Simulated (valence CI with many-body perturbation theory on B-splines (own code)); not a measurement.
# Level structure of Ts77+

Computed by relativistic CI+MBPT: four valence electrons over a frozen Dirac-Fock core [Kr], a basis of 9 s, 9 p, 10 d, 8 f, 5 g, 3 h, 1 i functions for each j, with the one-electron correlation potential Σ1, the two-electron term Σ2, the three-electron term Σ3, Breit, model QED; selected CI, second order for the rest (own B-spline code, finite nucleus).

No measured spectrum was set against this ion. As an estimate, large intervals hold to a few tenths of a per cent, small ones and those within an open d or f shell to about a per cent. The list stops below the first excitations out of the core. Only levels of the ground parity were solved; by the run's estimate the other parity begins above the list, which can be wrong where configurations are misplaced. The start configuration was taken from a lighter ion of the sequence.

Levels 1 to 5 of 5, with energies above the lowest level, (4d3/2^4) J=0. "Leading %" is the weight of the configuration and term that name the level; weights of strongly mixed levels are sums over their largest components and can fall short. In the jj column 3d3/2^4 stands for four electrons in 3d with j = 3/2.

| No. | Configuration | Term | J | E (cm⁻¹) | Leading % | g | Second component | Leading jj |
| --- | --- | --- | --- | --- | --- | --- | --- | --- |
| 1 | 4d4 | 3P | 0 | 0 | 62 |  | 21 % 4d4 5D | 4d3/2^4 (100 %) |
| 2 | 4d4 | 5D | 1 | 1534200 | 51 | 1.488 | 49 % 4d4 3P | 4d3/2^3 4d5/2 (100 %) |
| 3 | 4d4 | 1G | 4 | 1607700 | 28 | 1.040 | 26 % 4d4 3F | 4d3/2^3 4d5/2 (100 %) |
| 4 | 4d4 | 1D | 2 | 1634300 | 23 | 1.156 | 21 % 4d4 3D | 4d3/2^3 4d5/2 (100 %) |
| 5 | 4d4 | 3F | 3 | 1650300 | 33 | 1.076 | 20 % 4d4 3G | 4d3/2^3 4d5/2 (100 %) |

The ionisation energy to 4d3 2D_3/2 of the next ion comes out as 6341.4 eV. All 5 levels together are meant to be complete up to 2187400 cm⁻¹.

Time and hardware: the run behind this took 71 s (wall time) on one thread of Arm Neoverse V1. The host was shared with other jobs, which can slow a run.
